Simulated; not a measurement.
Starting geometry of a relaxation: [GeH2]+, start shape: bent 150.

```xyz
3

Ge     0.0000     0.0000    -0.2745
H      1.5369     0.0000     0.1373
H     -1.5369     0.0000     0.1373
```
Charge +1, spin multiplicity 2.

Problem. Describe the outcome of relaxing it with frozen-core CCSD(T)/def2-TZVP, unrestricted.

Solution. After 5 energy evaluations the energy has fallen by 8.69 kcal/mol and the intended bonds are there, in a shape that is bent, 121°. The end point (C2v): minimum.

Final distances Ge1–H2 1.545 Å, Ge1–H3 1.545 Å; angles at Ge1 121°.

At the end point <S²> of the reference = 0.76. Bonds are judged by distance (1.2 times the sum of covalent radii, 1.32 for bridging hydrogen, 1.5 where pieces are held stiffly; atoms across a flat four-ring of two O, N, S or halogen bridges, and doubly bridged s-block atoms, are not joined).
